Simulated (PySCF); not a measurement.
Cost of one run: EPR job, C8H11.

Method: UKS B3LYP, pcH-1 on C H, non-relativistic, mean-field spin-orbit, GIAO (PySCF 2.14.0). Geometry: GFN2-xTB. Work: unrestricted SCF, g, hyperfine, density and orbital grids written, density fitting. The input is one job of a driver script: a line of settings, then coordinates in Å.

Command:
```bash
OMP_NUM_THREADS=1 python probes_run.py task.json out
```

Input:
```
{"job": {"kind": "epr", "basis": "pcH-1"}, "charge": 0, "multiplicity": 2}
C      2.193748     0.152288     0.107069
C      1.488150     0.880330    -0.988142
C      0.685097     0.136065     0.067473
C     -0.060445     0.921032     1.048156
C     -1.412248     0.712104     1.246379
C     -2.136448    -0.160557     0.475766
C     -1.483149    -0.907619    -0.637105
C     -0.006679    -1.156712    -0.323180
H      2.708348    -0.764885    -0.137706
H      2.676927     0.731533     0.879545
H      1.475625     1.959196    -0.963514
H      1.511753     0.464668    -1.983979
H      0.465917     1.683601     1.600815
H     -1.915908     1.277728     2.018571
H     -3.197634    -0.280795     0.622695
H     -1.996051    -1.855725    -0.816408
H     -1.560837    -0.317370    -1.560083
H      0.062295    -1.854112     0.517358
H      0.491736    -1.611520    -1.181173
```

Hardware: one thread of an AMD EPYC 7B13, shared host with 128 logical CPUs at a one-minute load of 13. PySCF's memory limit was set to 1600 MB.

The basis has 310 functions.

Question: Which is nearest to the wall time?
A. 8.9 s
B. 1.2 s
C. 71 s

Answer: C. The run took 71 s. CPU seconds by part: SCF 31, spin–orbit mean field 4.4, g tensor 26, hyperfine 0.5.

Estimate the peak memory.

About 0.97 GiB. Peak memory is the resident size of the whole Python process, interpreter and libraries included.

At this speed, how long would 5000 such jobs take on 32 cores, one job a core?

5000/32 gives 157 rounds of 71 s, about 3.1 h of wall time and 99 core-hours, if the jobs don't slow each other.

Other jobs ran on the host; a repeat could differ by tens of per cent or more.
